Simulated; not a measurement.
Numerical settings for neutral nobelium, [Rn] 5f14 7s2. Method: Dirac Kohn-Sham, BLYP, spin-unpolarised, spherical densities, point nucleus; computed with a radial shooting solver on a logarithmic mesh with Libxc functionals. The defaults (mesh step 0.008 in ln r, mesh end at 40 bohr or more with all orbitals vanishing there, Anderson mixing 0.5 over 9 steps, residual threshold near 1e-9 with the energy settled to 1e-9 hartree or 1e-11 of itself, here a cap of 69 iterations) give E = -36813.599 hartree and 7s1/2 at -4.083 eV in 17 iterations. Run on one thread of a shared host, so times are rough (Arm Neoverse V1): 0.27 s of CPU time, 0.27 s wall, 17 iterations on 2728 mesh points. Changes against that run (0 stands for a change within the tolerance of the run):

setting                    iterations         converged  E (mhartree)  e(7s1/2) (meV)  CPU (s)
mesh step in ln r 0.12              4                no      diverged               -     0.02
mesh step in ln r 0.2               4                no      diverged               -     0.01
mesh step in ln r 0.03             17               yes        +0.036               0     0.09
mesh end (bohr) 8                  16               yes         +10.6            +426     0.24
mesh end (bohr) 5                  15  level above zero          +223       +4.75e+03      0.2
residual threshold 0.1             11               yes             0           -1.41     0.21
residual threshold 1e-16           69                no             0               0     0.54
mixing 1.5                         24               yes             0               0     0.38
linear mixing, mixing 0.2          69                no             0               0     0.76
linear mixing, mixing 0.5          69               yes             0               0     0.84
mixing history 3                   19               yes             0               0     0.28
iteration cap 3                     3                no          +177            -538     0.07

Settled on a wrong energy, with an occupied level pushed above zero by the early mesh end: mesh end (bohr) 5 (+0.223 hartree). Apart from these: settings that end as converged yet miss the energy by more than 1 mhartree: mesh end (bohr) 8 (+0.0106 hartree). A mesh that ends early acts as a hard wall.
